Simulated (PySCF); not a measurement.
# Magnetic susceptibility: `C/C(=C\Cl)[CH2][GeH3]`, C4H9ClGe

Geometry (Å), atoms numbered from 1 in this order:
```xyz
15

C     1.5579   -0.6995    0.7936
C     1.0136    0.4448   -0.0021
C     1.6471    1.6179   -0.1447
Cl    3.1703    2.0037    0.5784
C    -0.3203    0.2491   -0.6571
Ge   -1.8354    0.3256    0.6079
H     2.5131   -0.4455    1.2691
H     1.7125   -1.5766    0.1430
H     0.8476   -1.0090    1.5775
H     1.2384    2.4382   -0.7390
H    -0.3642   -0.7315   -1.1600
H    -0.5089    1.0178   -1.4220
H    -1.7721    1.6456    1.3970
H    -3.1571    0.2572   -0.1819
H    -1.7889   -0.8564    1.5949
```

Computed with GIAO OLYP/cc-pVDZ magnetisability, rotational g tensor and spin-rotation constants, non-relativistic, gas phase (PySCF 2.14.0). Geometry: PBE0-D3(BJ)/def2-SVP.

The calculation is non-relativistic, which matters for the atoms heavier than Zn.

**Question.** What are the magnetisability and the molar susceptibility?

**Answer.** Isotropic -1443 × 10⁻³⁰ J/T², or -86.9 × 10⁻⁶ cm³/mol; principal values -1546, -1436, -1347 × 10⁻³⁰ J/T², anisotropy 172 × 10⁻³⁰ J/T² (root of half the summed squared differences of the principal values). The susceptibility is in cgs units.

**Question.** Split it along the inertial axes a, b, c into diamagnetic and paramagnetic parts about the centre of mass, with the quadrupole moment.

**Answer.** 
```csv
axis,χ (10⁻⁶ cm³/mol),diamagnetic (10⁻⁶ cm³/mol),paramagnetic (10⁻⁶ cm³/mol),summed x² of all electrons (Å²),quadrupole Θ (D Å)
a,-88.2,-394.8,306.6,378.9,-7.32
b,-82.7,-1758.5,1675.8,57.5,+4.83
c,-89.9,-1851.3,1761.5,35.6,+2.48
```
Anisotropies 2χaa − χbb − χcc = -3.9 and 2χbb − χaa − χcc = +12.7 × 10⁻⁶ cm³/mol. Θ is traceless in Buckingham's convention.

**Question.** And the rotational g tensor?

**Answer.** 
```tsv
axis	rotational constant (GHz)	g	nuclear part	electronic part
a	4.6515	-0.0222	0.6477	-0.6699
b	0.6384	-0.0069	0.4958	-0.5026
c	0.6111	-0.0041	0.5016	-0.5057
```
Asymmetric top; isotopes 12C, 35Cl, 74Ge, 1H; no vibrational averaging.

Cost: the PySCF run behind this (15 atoms in its input) took 32 s of wall time on one thread of Arm Neoverse V1, with a peak memory of 0.74 GiB. The host was shared with other jobs, which can slow a run.
